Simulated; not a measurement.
Cost and result up the ladder for Ti(NEt2)F3 (C₄H₁₀F₃NTi) (19 atoms). Total charge 0; singlet. Geometry: r2SCAN-D4/def2-SVP.

```xyz
19

Ti   -0.0438   -2.2335   -0.0445
N    -0.1158   -0.3901    0.0142
C    -1.2838    0.4712   -0.0997
C    -1.6745    1.1394    1.2161
C     1.2004    0.2327    0.1317
C     1.7325    0.7761   -1.1907
H    -2.1232   -0.1449   -0.4641
H    -1.1031    1.2389   -0.8779
H    -1.9016    0.3824    1.9830
H    -0.8710    1.7859    1.6026
H    -2.5676    1.7679    1.0747
H     1.1678    1.0253    0.9043
H     1.9046   -0.5243    0.5291
H     1.8152   -0.0382   -1.9269
H     1.0720    1.5538   -1.6048
H     2.7293    1.2227   -1.0510
F     0.7019   -2.8053    1.4473
F     1.0452   -2.6541   -1.3679
F    -1.6845   -2.8058   -0.2754
```

The program on 4 threads of Arm Neoverse V2 on a shared host. Times are rough, and most runs start from the orbitals of an earlier one. ωB97M-V/def2-TZVP serves as the yardstick here, not as an exact answer. Differences are given only for rows in sets of like size (and for xTB, whose basis is part of the method), since another set adds its own error. Binding counts from free atoms at the same level (Ti triplet, N quartet, C triplet, H doublet, F doublet; other spins of the atoms weren't run), without zero-point energy or a counterpoise term.

The 6-31G sets use Cartesian d functions. B3LYP takes the VWN-RPA correlation. Correlated methods freeze 13 core orbitals; core or outer-core shells of Ti are correlated, in sets that lack core-valence functions.

Correlated methods converge slowly with the basis.

| level | functions | wall time |
| --- | --- | --- |
| HF/6-31G | 121 | 1.5 s |
| B3LYP-D4/6-31G | 121 | 3.6 s |
| PBE-D4/def2-SVP | 193 | 3.8 s |
| PBE0-D4/def2-SVP | 193 | 6 s |
| PBE0-D4/def2-TZVP | 353 | 14 s |
| MP2/def2-TZVP | 353 | 17 s |
| PBE0-D4/def2-TZVPD | 443 | 21 s |
| ωB97M-V/def2-TZVP | 353 | 34 s |

Task: Estimate what each level gives for the binding energy per atom (eV).

Result: 
```tsv
level	binding energy per atom (eV)	difference from ωB97M-V/def2-TZVP (eV)
HF/6-31G	2.85	–
B3LYP-D4/6-31G	4.21	–
PBE-D4/def2-SVP	4.48	–
PBE0-D4/def2-SVP	4.32	–
PBE0-D4/def2-TZVP	4.28	0.03
MP2/def2-TZVP	4.23	-0.02
PBE0-D4/def2-TZVPD	4.28	0.03
ωB97M-V/def2-TZVP	4.25	0.00
```
